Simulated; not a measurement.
AlBrH4Si, SMILES `[SiH3][AlH][Br]`. The species carries charge 0 and has multiplicity 1.

```xyz
7

Si    0.920   -0.111   -0.609
Al   -1.125    0.348    0.651
Br   -2.052   -1.376    1.788
H     1.006   -1.542   -1.008
H     2.105    0.207    0.238
H     1.005    0.731   -1.835
H    -1.859    1.743    0.776
```

(1) List the harmonic frequencies (cm⁻¹, unscaled) at PBE0-D4/def2-TZVP. (An estimate is asked.)

Results:

(1) The calculation gave: 16i, 96, 327, 341, 447, 457, 488, 634, 855, 933, 936, 1940, 2199, 2210, 2224.

Wall-clock time of a run on this molecule: PBE0-D4/def2-TZVP vibrational analysis, 98 s. It ran on 2 threads of AMD EPYC 7B13. Shared host; development build.
